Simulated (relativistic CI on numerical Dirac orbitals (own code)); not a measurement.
## Slater and spin-orbit integrals, Md²⁴⁺

Method of calculation: Dirac-Coulomb-Breit CI, orbitals from a KLI potential per configuration, model QED (radiative potential, 1s self-energy scaled to tabulated hydrogen-like ionisation energies), unscaled Slater integrals (own radial code, finite nucleus).

Slater integrals F^k, G^k are unscaled and averaged over j, outside the closed core [Kr] 4d10 4f14; ζ comes from projecting the Hamiltonian with its Breit term on Σ l·s of the shell.

- 5s2.5p6.5d9: ζ(5d) = 59013 cm⁻¹; <r>(5d) = 0.6644, <r^2>(5d) = 0.4963 (bohr units).
- 5s2.5p6.5d8.5f: F^2(5d,5d) = 157390, F^4(5d,5d) = 108730, ζ(5d) = 59248, F^2(5d,5f) = 145880, F^4(5d,5f) = 99404, G^1(5d,5f) = 180810, G^3(5d,5f) = 115780, G^5(5d,5f) = 84456, ζ(5f) = 9119.4 cm⁻¹; <r>(5d) = 0.6638, <r^2>(5d) = 0.4954, <r>(5f) = 0.736, <r^2>(5f) = 0.6141 (bohr units).
- 5s2.5p5.5d10: ζ(5p) = 604990 cm⁻¹; <r>(5p) = 0.599, <r^2>(5p) = 0.4023 (bohr units).

Problem. Give the Racah parameters of the d shell in 5s2.5p6.5d8.5f.

Solution. B = F²/49 − 5F⁴/441 = 1979 cm⁻¹ and C = 35F⁴/441 = 8629 cm⁻¹.

Averages of the first 10 configurations, taken without configuration mixing, which lowers the lowest level and can move excited configurations by several eV; other configurations of the list can lie among them:

```json
{"Configuration": "5s2.5p6.5d9", "Parity": "even", "States": "10", "Average energy above the lowest level (eV)": "8.7"}
{"Configuration": "5s2.5p6.5d8.5f", "Parity": "odd", "States": "630", "Average energy above the lowest level (eV)": "172.7"}
{"Configuration": "5s2.5p5.5d10", "Parity": "odd", "States": "6", "Average energy above the lowest level (eV)": "195.3"}
{"Configuration": "5s2.5p6.5d8.6s", "Parity": "even", "States": "90", "Average energy above the lowest level (eV)": "167.9"}
{"Configuration": "5s2.5p6.5d8.5g", "Parity": "even", "States": "810", "Average energy above the lowest level (eV)": "324.7"}
{"Configuration": "5s.5p6.5d10", "Parity": "even", "States": "2", "Average energy above the lowest level (eV)": "359.1"}
{"Configuration": "5s2.5p5.5d9.5f", "Parity": "even", "States": "840", "Average energy above the lowest level (eV)": "357.9"}
{"Configuration": "5s2.5p6.5d8.6p", "Parity": "odd", "States": "270", "Average energy above the lowest level (eV)": "232.6"}
{"Configuration": "5s2.5p6.5d7.5f.6s", "Parity": "odd", "States": "3360", "Average energy above the lowest level (eV)": "333.4"}
{"Configuration": "5s2.5p6.5d7.6s.6p", "Parity": "odd", "States": "1440", "Average energy above the lowest level (eV)": "393.6"}
```

Timing: the calculation behind this took 2.8 s of wall time on one thread of Arm Neoverse V2. The host was shared with other jobs, which can slow a run.
